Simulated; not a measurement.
## Nudged elastic band run: ClF5HOW

The input (input.yaml):

```yaml
crystal:
  periodic: [false, false, false]
  atoms:
    - { symbol: W, position_ang: [0.006794, 0.010104, -0.040178] }
    - { symbol: Cl, position_ang: [0.015946, 0.021325, 2.254896] }
    - { symbol: F, position_ang: [1.870102, 0.008874, -0.090675] }
    - { symbol: F, position_ang: [0.005512, 1.872987, -0.089995] }
    - { symbol: F, position_ang: [-1.857997, 0.007028, -0.079088] }
    - { symbol: F, position_ang: [0.005136, -1.854982, -0.075791] }
    - { symbol: F, position_ang: [-0.001888, -0.001358, -1.910902] }
    - { symbol: O, position_ang: [-0.012485, -0.020832, 5.044377] }
    - { symbol: H, position_ang: [-0.545521, -0.844248, 5.174456] }
magnetization:
  spin_polarized: true
  initial_magnetization: 1
basis:
  gaussian: { orbitals: def2-SVP }
hamiltonian:
  xc: pbe
neb:
  order_check: false
  images: 7
  f_tol: 0.05
  max_iterations: 35
  final_atoms:
    - { symbol: W, position_ang: [0.11934265, 0.05569423, 0.37567154] }
    - { symbol: Cl, position_ang: [0.98036864, 0.71128728, 2.42426856] }
    - { symbol: F, position_ang: [1.83579166, 0.08193835, -0.35375221] }
    - { symbol: F, position_ang: [-0.06546874, 1.84743253, -0.122134] }
    - { symbol: F, position_ang: [-1.62592936, 0.08642409, 1.02231494] }
    - { symbol: F, position_ang: [0.32536489, -1.752502, 0.74187381] }
    - { symbol: F, position_ang: [-0.55025732, -0.40807706, -1.30579858] }
    - { symbol: O, position_ang: [-0.45082561, -1.04623732, 3.52191452] }
    - { symbol: H, position_ang: [-1.08278781, -0.37706209, 3.88274141] }
  initial_path:
    images:
      - { positions_ang: [[0.006794, 0.010104, -0.040178], [0.015946, 0.021325, 2.254896], [1.870102, 0.008874, -0.090675], [0.005512, 1.872987, -0.089995], [-1.857997, 0.007028, -0.079088], [0.005136, -1.854982, -0.075791], [-0.001888, -0.001358, -1.910902], [-0.012485, -0.020832, 5.044377], [-0.545521, -0.844248, 5.174456]] }
      - { positions_ang: [[0.00500543, 0.0074361, -0.03014915], [0.01207944, 0.01618267, 2.35115623], [1.86498641, 0.0065135, -0.06816907], [0.00404396, 1.86709829, -0.06774372], [-1.85608779, 0.0051292, -0.05918449], [0.00376191, -1.85387834, -0.05662708], [-0.00165323, -0.00139222, -1.89569207], [-0.00909346, -0.01519825, 4.9157669], [-0.53744365, -0.83299296, 5.09774244]] }
      - { positions_ang: [[0.00321686, 0.0047682, -0.0201203], [0.00821288, 0.01104033, 2.44741647], [1.85987082, 0.004153, -0.04566313], [0.00257592, 1.86120959, -0.04549244], [-1.85417859, 0.00323041, -0.03928097], [0.00238781, -1.85277468, -0.03746316], [-0.00141847, -0.00142644, -1.88048214], [-0.00570193, -0.0095645, 4.7871568], [-0.52936631, -0.82173792, 5.02102888]] }
      - { positions_ang: [[0.0014283, 0.00210031, -0.01009145], [0.00434632, 0.005898, 2.5436767], [1.85475523, 0.00179251, -0.0231572], [0.00110787, 1.85532088, -0.02324116], [-1.85226938, 0.00133161, -0.01937746], [0.00101372, -1.85167102, -0.01829924], [-0.0011837, -0.00146065, -1.86527221], [-0.00231039, -0.00393076, 4.6585467], [-0.52128896, -0.81048287, 4.94431532]] }
      - { positions_ang: [[-0.00036027, -0.00056759, -6.26e-05], [0.00047976, 0.00075566, 2.63993693], [1.84963963, -0.00056799, -0.00065126], [-0.00036017, 1.84943218, -0.00098988], [-1.85036018, -0.00056719, 0.00052606], [-0.00036038, -1.85056736, 0.00086468], [-0.00094893, -0.00149487, -1.85006228], [0.00108115, 0.00170299, 4.5299366], [-0.51321161, -0.79922783, 4.86760176]] }
      - { positions_ang: [[0.02956546, 0.01349787, 0.09387093], [0.24545198, 0.17838857, 2.58601984], [1.84617764, 0.02005859, -0.0889265], [-0.01663731, 1.84893226, -0.03127591], [-1.79425247, 0.02118063, 0.25597328], [0.08107094, -1.82605102, 0.18611696], [-0.13827603, -0.10314042, -1.71399635], [-0.11189554, -0.26028209, 4.27793108], [-0.65560566, -0.6936864, 4.62138667]] }
      - { positions_ang: [[0.05949119, 0.02756332, 0.18780447], [0.4904242, 0.35602147, 2.53210275], [1.84271565, 0.04068518, -0.17720174], [-0.03291445, 1.84843235, -0.06156194], [-1.73814477, 0.04292845, 0.5114205], [0.16250226, -1.80153468, 0.37136924], [-0.27560313, -0.20478597, -1.57793043], [-0.22487223, -0.52226716, 4.02592556], [-0.79799971, -0.58814496, 4.37517158]] }
      - { positions_ang: [[0.08941692, 0.04162878, 0.28173801], [0.73539642, 0.53365437, 2.47818565], [1.83925365, 0.06131176, -0.26547697], [-0.0491916, 1.84793244, -0.09184797], [-1.68203707, 0.06467627, 0.76686772], [0.24393358, -1.77701834, 0.55662153], [-0.41293022, -0.30643151, -1.4418645], [-0.33784892, -0.78425224, 3.77392004], [-0.94039376, -0.48260353, 4.1289565]] }
      - { positions_ang: [[0.11934265, 0.05569423, 0.37567154], [0.98036864, 0.71128728, 2.42426856], [1.83579166, 0.08193835, -0.35375221], [-0.06546874, 1.84743253, -0.122134], [-1.62592936, 0.08642409, 1.02231494], [0.32536489, -1.752502, 0.74187381], [-0.55025732, -0.40807706, -1.30579858], [-0.45082561, -1.04623732, 3.52191452], [-1.08278781, -0.37706209, 3.88274141]] }
```

Command:

```bash
$ dft run input.yaml --threads 4 --pin off --max-ram 5120MiB --backend cpu --events-out ev --progress --plain --runs-dir out
```

Output, in part (warnings, iteration lines, the closing report on the highest movable image, with atoms numbered from 0):

```
NEB end point (image 0): max|allowed force component| = 2.117e-2 eV/Å (the criterion of neb.relax_end_points is 1.000e-2)
NEB end point (image 8): max|allowed force component| = 2.892e-2 eV/Å (the criterion of neb.relax_end_points is 1.000e-2)
NEB iter   1: max|band force component| = 4.199e1 eV/Å  barrier→ = 6.2667 eV  barrier← = 6.4118 eV  Δτ_max = 0.2000 Å  (2495 SCF iters)
NEB iter   2: max|band force component| = 3.039e0 eV/Å  barrier→ = 0.8182 eV  barrier← = 0.9633 eV  Δτ_max = 0.2000 Å  (410 SCF iters)
NEB iter   3: max|band force component| = 3.361e0 eV/Å  barrier→ = 0.4815 eV  barrier← = 0.6266 eV  Δτ_max = 0.1006 Å  (412 SCF iters)
NEB iter   4: max|band force component| = 9.640e-1 eV/Å  barrier→ = 0.2245 eV  barrier← = 0.3696 eV  Δτ_max = 0.2000 Å  (435 SCF iters)
NEB iter   5: max|band force component| = 8.999e-1 eV/Å  barrier→ = 0.0739 eV  barrier← = 0.2189 eV  Δτ_max = 0.2000 Å  (468 SCF iters)
NEB iter   6: max|band force component| = 2.395e1 eV/Å  barrier→ = 2.3908 eV  barrier← = 2.5359 eV  Δτ_max = 0.0998 Å  (545 SCF iters)
NEB iter   7: max|band force component| = 9.287e0 eV/Å  barrier→ = 0.5841 eV  barrier← = 0.7292 eV  Δτ_max = 0.1969 Å  (469 SCF iters)
NEB iter   8: max|band force component| = 4.203e0 eV/Å  barrier→ = 0.0801 eV  barrier← = 0.2252 eV  Δτ_max = 0.1919 Å  (544 SCF iters)
NEB iter   9: max|band force component| = 4.815e-1 eV/Å  barrier→ = -0.0059 eV  barrier← = 0.1392 eV  CI = image 1  Δτ_max = 0.1927 Å  (556 SCF iters)
NEB iter  10: max|band force component| = 3.765e-1 eV/Å  barrier→ = -0.0034 eV  barrier← = 0.1417 eV  CI = image 1  Δτ_max = 0.0834 Å  (666 SCF iters)
NEB iter  11: max|band force component| = 2.396e-1 eV/Å  barrier→ = -0.0016 eV  barrier← = 0.1435 eV  CI = image 1  Δτ_max = 0.0479 Å  (602 SCF iters)
NEB iter  12: max|band force component| = 7.057e-2 eV/Å  barrier→ = -0.0008 eV  barrier← = 0.1443 eV  CI = image 1  Δτ_max = 0.0547 Å  (592 SCF iters)
NEB iter  13: max|band force component| = 4.836e-2 eV/Å  barrier→ = -0.0004 eV  barrier← = 0.1447 eV  CI = image 1  Δτ_max = 0.0000 Å  (2778 SCF iters)
Total energy: -29966.39243152 eV, -1101.2446099080 hartree
Atom 0 at     0.009286     0.014505    -0.040891 Å, force     0.002452     0.002142     0.023513 eV/Å
Atom 1 at     0.024897     0.036760     2.253819 Å, force     0.004309     0.016307    -0.009967 eV/Å
Atom 2 at     1.872272     0.013646    -0.098299 Å, force     0.003560     0.000146    -0.002771 eV/Å
Atom 3 at     0.007743     1.876932    -0.104969 Å, force    -0.000419     0.001775     0.003707 eV/Å
Atom 4 at    -1.855426     0.011329    -0.073553 Å, force    -0.004150     0.000181     0.001979 eV/Å
Atom 5 at     0.008036    -1.850520    -0.061198 Å, force    -0.000528    -0.006965    -0.006378 eV/Å
Atom 6 at    -0.005104    -0.009257    -1.911444 Å, force    -0.001200    -0.007367    -0.009937 eV/Å
Atom 7 at    -0.016676    -0.038402     5.048950 Å, force     0.001966     0.002975    -0.000651 eV/Å
Atom 8 at    -0.559429    -0.856096     5.174685 Å, force    -0.005990    -0.009193     0.000504 eV/Å
Dipole moment:    -0.173645    -0.261134     0.188524 e Å
```

It converged. The highest image is an end point: on this band no image between the ends rises above it.

Final band:

```tsv
image	path coordinate (Å)	energy (eV)
0	0.00	0.000
1	0.04	0.000
2	0.59	-0.009
3	1.14	-0.019
4	1.69	-0.039
5	2.23	-0.075
6	2.78	-0.108
7	3.33	-0.133
8	3.88	-0.145
```

Run time: 12 min on 4 threads of Arm Neoverse V2, with other jobs on the host, peak memory 0.41 GiB.
